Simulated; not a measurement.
Reaction (redistribution): `BC[SiH2][NH][AlH2]` + `OB[SiH3]` → `BC[SiH2]BO` + `[AlH2][NH][SiH3]`

Program: an electronic-structure code. Geometries: PBE0-D4/def2-TZVP. ΔE: electronic, gas phase. CCSD(T)/CBS adds triple-zeta CCSD(T) − MP2 to the extrapolated MP2 energy (def2 sets, frozen cores). Functionals use def2-TZVPP. B3LYP here is the variant with VWN-RPA as its local correlation; programs differ in this. Each species was taken in one conformer, which may not be the lowest.

```tsv
level	ΔE (kJ/mol)
PBE0-D4	2.3
ωB97M-V	3.8
PBE	0.7
B3LYP	6.5
HF/def2-TZVPP	14.0
SCS-MP2/def2-TZVPP	6.1
HF/def2-QZVPP	13.9
HF/CBS(def2)	13.9
```

Task: What does CCSD(T)/CBS give? (Best estimate.)

Result: The calculation gave: +4.5 kJ/mol. The listed levels differ from it by -2.2, -0.7, -3.8, 2.0, 9.5, 1.6, 9.4, 9.4 kJ/mol.

Largest T1 diagnostic among the species: 0.014.

In def2-TZVPP, CCSD(T) changes the Hartree–Fock value by −8.8 kJ/mol (the triples alone add −1.6 kJ/mol) and MP2 changes it by −9.9 kJ/mol.

CCSD(T)/CBS has its own doubt, a few kJ/mol and more with outer-core shells, so smaller differences from it don't rank the levels.

Wall times of runs on species here (8 to 14 atoms): PBE0-D4/def2-TZVPP single point (4 runs), 1.9 to 4.2 s each; CCSD(T)/def2-TZVPP single point (4 runs), 23 s to 13 min each. They ran on 2 to 4 threads of Arm Neoverse V1 or Arm Neoverse V2. The hosts were shared with other jobs. The program was a development build.
